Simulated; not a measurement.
Values are calculated unless marked as measured or tabulated.
At13+, 72 electrons, occupied as [Xe] 4f14 5d4.

Code: a radial shooting solver on a logarithmic mesh with Libxc functionals. Model: non-relativistic Kohn-Sham, LDA (Slater exchange, Perdew-Wang correlation), spin-unpolarised, spherical densities, point nucleus; relativity is left out, which matters for an element this heavy.

Energy parts (eV):
part                       energy
total                  -577142.77
kinetic                 576978.00
electron-nucleus      -1355393.27
Hartree                 211229.58
exchange-correlation     -9957.08

Orbitals (lengths in bohr, moments of r in powers of bohr; <r^-3> diverges for s and p1/2; r(90%) holds 90 % of the orbital's charge):
orbital  occ.  eigenvalue (eV)  <r^-3>       <r^4>  r(90%)
1s          2        -85339.86       -   4.521e-07  0.0316
2s          2        -14710.14       -  0.00007174   0.114
2p          6        -14199.59   21940  0.00004466   0.102
3s          2        -3746.483       -    0.002374   0.273
3p          6        -3500.678    4872    0.002077   0.265
3d         10        -3040.515   877.8    0.001353   0.239
4s          2        -1042.803       -     0.04912   0.579
4p          6        -933.0762    1205     0.05157   0.588
4d         10        -729.4206   196.0     0.05664   0.604
4f         14        -450.7513   47.12     0.06841   0.634
5s          2        -365.5100       -      0.8688    1.19
5p          6        -324.4136   283.5       1.049    1.24
5d          4        -252.8139   39.79       1.616    1.39

The highest occupied level is 5d at -252.81 eV. The density falls to 0.001 e/bohr^3 at r = 2.14 bohr. For comparison, the ionisation energy in NIST's Atomic Spectra Database is 263 eV (theoretical). In exact Kohn-Sham theory the highest level is minus the ionisation energy, but local and semilocal functionals leave it too shallow, through self-interaction and a potential that decays too fast; potentials with the right tail come closer.

Beside tabulated values, note that spin-unpolarised runs miss the spin-polarisation part of the exchange energy of open shells.

The calculation behind this needed 0.13 s of wall time on one thread (processor not recorded).
